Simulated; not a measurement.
Compare A (`F[SiH2][CH2][SnH2][F]`) with its isomer B (`[CH3][Sn]([F])([F])[SiH3]`).

Calculated with an electronic-structure code (gas phase, PBE0-D4/def2-TZVP geometries, no zero-point term in ΔE). CCSD(T)/CBS adds triple-zeta CCSD(T) − MP2 to the extrapolated MP2 energy (def2 sets, frozen cores). DFT in def2-TZVPP. def2 core potentials past Kr. For Sn outer-core shells are correlated without core-valence functions, which leaves a few kJ/mol of doubt a bond. One conformer a species, not always the lowest.

Which isomer does CCSD(T)/CBS put lower? Give the gap. (An estimate is asked.)

The program gave: A, by 39.0 kJ/mol.

Give E(B) − E(A) in kJ/mol with ωB97M-V, PBE-D4, PBE0-D4, B2PLYP, CCSD(T)/def2-TZVPP, CCSD/def2-TZVPP, r2SCAN-D4. (An estimate is asked.)

The program gave: ωB97M-V 44.7, PBE-D4 18.4, PBE0-D4 31.3, B2PLYP 36.1, CCSD(T)/def2-TZVPP 47.3, CCSD/def2-TZVPP 49.5, r2SCAN-D4 32.9. None reverses the order clearly.

Largest T1 diagnostic: 0.014.

From PBE to PBE0 (25 % exact exchange), in def2-TZVPP and without D4, E(B) − E(A) moves by +13.3 kJ/mol.

Wall times of runs on species here (11 atoms): PBE-D4/def2-TZVPP single point (2 runs), 3.9 to 4.2 s each on 2 threads; PBE0-D4/def2-TZVP relaxation (2 runs), 12 to 38 s each on one NVIDIA H100 GPU, with 2 threads. The processor was AMD EPYC 7R13. The hosts and some GPUs were shared, so the times are rough. The program was a development build.
